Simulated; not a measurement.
Start from `C=N/C=C/CF` and change one atom or group to get `FC/C=C/Br`.

PBE0-D4/def2-TZVP geometries, multiplicity 1. Each molecule was computed in one conformer, which needn't be the lowest.

Scalar relativity is left out up to krypton.

| property | `C=N/C=C/CF` |
| --- | --- |
| size of the dipole moment (B3LYP/def2-TZVPP) / D | 0.24 |
| HOMO–LUMO gap (PBE/def2-TZVPP) / eV | 3.92 |
| HOMO–LUMO gap (PBE0/def2-TZVPP) / eV | 5.97 |
| HOMO energy (PBE/def2-TZVPP) / eV | -6.09 |
| size of the dipole moment (ωB97M-V/def2-TZVPP) / D | 0.22 |
| LUMO energy (B3LYP/def2-TZVPP) / eV | -1.41 |

(1) What does the change do to each property? (An estimate is asked.)

Answers

(1) Computed: 
| property | `FC/C=C/Br` | shift |
| --- | --- | --- |
| size of the dipole moment (B3LYP/def2-TZVPP) / D | 1.62 | 1.38 |
| HOMO–LUMO gap (PBE/def2-TZVPP) / eV | 4.76 | 0.84 |
| HOMO–LUMO gap (PBE0/def2-TZVPP) / eV | 6.90 | 0.93 |
| HOMO energy (PBE/def2-TZVPP) / eV | -6.44 | -0.35 |
| size of the dipole moment (ωB97M-V/def2-TZVPP) / D | 1.63 | 1.41 |
| LUMO energy (B3LYP/def2-TZVPP) / eV | -0.91 | 0.50 |

With PBE0 the HOMO falls by 0.43 eV and the LUMO rises by 0.49 eV, so the gap widens by about 0.92 eV. PBE moves the HOMO by -0.35 eV and ωB97M-V by -0.48 eV. Dipoles are sizes alone; their direction can turn.

B3LYP here is the variant with VWN-RPA as its local correlation; programs differ in this.

Spin–orbit coupling is left out; it splits and shifts lone-pair levels of the heavy atoms by tenths of an eV.

Positive LUMOs are unbound, so they and the gaps depend on the basis.

Wall times of runs on species here (9 to 12 atoms): PBE0-D4/def2-TZVPP single point (2 runs), 2.4 to 2.6 s each; B97M-V/def2-TZVPP single point, 6.5 s; wB97M-V/def2-TZVPP single point (2 runs), 8 to 9 s each; PBE0-D4/def2-TZVP relaxation (2 runs), 21 to 31 s each; PBE0-D4/def2-TZVP vibrational analysis, 1.9 min. They ran on 4 threads of AMD EPYC 7B13 or Arm Neoverse V2. The hosts were shared with other jobs. The program was a development build.
